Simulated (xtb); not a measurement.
NO, charge +1, singlet, at a GFN2-xTB geometry (a state made from the parent by changing its charge); xtb with GFN1-xTB.

xtb was given this input:
```
$ xtb mol.xyz --gfn 1 --chrg 1 --ohess --json

# file mol.xyz
2

N     -0.00000000    -0.00000000    -0.56106207
O      0.00000000     0.00000000     0.49092931
```

Question: Write the output that xtb gives for this input, abridged.

Answer: 
```
   ID    Z sym.   atoms
    1    7 N      1
    2    8 O      2

           -------------------------------------------------
          |                Calculation Setup                |
           -------------------------------------------------

           -------------------------------------------------
          |                 G F N 1 - x T B                 |
           -------------------------------------------------

          ...................................................
          :                      SETUP                      :
          :.................................................:
          :  # basis functions                   8          :
          :  # atomic orbitals                   8          :
          :  # shells                            4          :
          :  # electrons                        10          :
          :  # halogen bonds                     0          :
          :  max. iterations                   250          :
          :  Hamiltonian                  GFN1-xTB          :
          :  restarted?                      false          :
          :  GBSA solvation                  false          :
          :  PC potential                    false          :
          :  electronic temp.          300.0000000     K    :
          :  accuracy                    1.0000000          :
          :  -> integral cutoff          0.2500000E+02      :
          :  -> integral neglect         0.1000000E-07      :
          :  -> SCF convergence          0.1000000E-05 Eh   :
          :  -> wf. convergence          0.2000000E-04 e    :
          :  Broyden damping             0.4000000          :
          :  net charge                          1          :
          :  unpaired electrons                  0          :
          ...................................................

 iter      E             dE          RMSdq      gap      omega  full diag
   1     -7.1244044 -0.712440E+01  0.933E+00    6.75       0.0  T
   2     -7.2326948 -0.108290E+00  0.237E+00    6.91       1.0  T
   3     -7.2381896 -0.549485E-02  0.101E+00    6.90       1.0  T
   4     -7.2381050  0.845905E-04  0.354E-01    6.90       1.0  T
   5     -7.2382921 -0.187085E-03  0.674E-03    6.90      10.5  T
   6     -7.2382922 -0.654202E-07  0.646E-04    6.90     109.5  T
   7     -7.2382922 -0.507804E-09  0.857E-06    6.90    8254.3  T
   8     -7.2382922 -0.111910E-12  0.423E-10    6.90  100000.0  T

[...]
         :: total energy              -7.160752116819 Eh    ::
 * total energy  :    -7.1607521 Eh     change        0.8881784E-15 Eh
 * total energy  :    -7.1608504 Eh     change       -0.9825858E-04 Eh
 * total energy  :    -7.1608584 Eh     change       -0.8043989E-05 Eh
 * total energy  :    -7.1608584 Eh     change       -0.3387069E-08 Eh
   *** GEOMETRY OPTIMIZATION CONVERGED AFTER 4 ITERATIONS ***
         :: total energy              -7.160858422772 Eh    ::
[...]
          :  rotational number                       1      :
          :  scaling factor                  1.0000000      :
          :  rotor cutoff                   50.0000000 cm⁻¹ :
          :  imag. cutoff                  -20.0000000 cm⁻¹ :
          :.................................................:

    mode    ω/cm⁻¹     T·S(HO)/kcal·mol⁻¹    T·S(FR)/kcal·mol⁻¹   T·S(vib)
   ------------------------------------------------------------------------
   ------------------------------------------------------------------------

   temp. (K)  partition function   enthalpy   heat capacity  entropy
                                   cal/mol     cal/K/mol   cal/K/mol   J/K/mol
 298.15  VIB   1.00                    0.046      0.002      0.000
         ROT   100.                  592.502      1.987     11.148
         INT   100.                  592.548      1.989     11.148
         TR   0.159E+27             1481.254      4.968     36.113
         TOT                        2073.8017     6.9573    47.2616   197.7426

       T/K    H(0)-H(T)+PV         H(T)/Eh          T*S/Eh         G(T)/Eh
   ------------------------------------------------------------------------
    298.15    0.330481E-02    0.894112E-02    0.224555E-01   -0.135144E-01
   ------------------------------------------------------------------------

         :::::::::::::::::::::::::::::::::::::::::::::::::::::
         ::                  THERMODYNAMIC                  ::
         :::::::::::::::::::::::::::::::::::::::::::::::::::::
         :: total free energy          -7.174372824663 Eh   ::
         ::.................................................::
         :: total energy               -7.160858422772 Eh   ::
         :: zero point energy           0.005636309049 Eh   ::
         :: G(RRHO) w/o ZPVE           -0.019150710940 Eh   ::
         :: G(RRHO) contrib.           -0.013514401891 Eh   ::
         :::::::::::::::::::::::::::::::::::::::::::::::::::::

optimized geometry written to: xtbopt.xyz

           -------------------------------------------------
          | TOTAL ENERGY               -7.160858422772 Eh   |
          | TOTAL ENTHALPY             -7.151917300372 Eh   |
          | TOTAL FREE ENERGY          -7.174372824663 Eh   |
          | GRADIENT NORM               0.000086162365 Eh/α |
          | HOMO-LUMO GAP               6.963960755609 eV   |
           -------------------------------------------------

normal termination of xtb
```
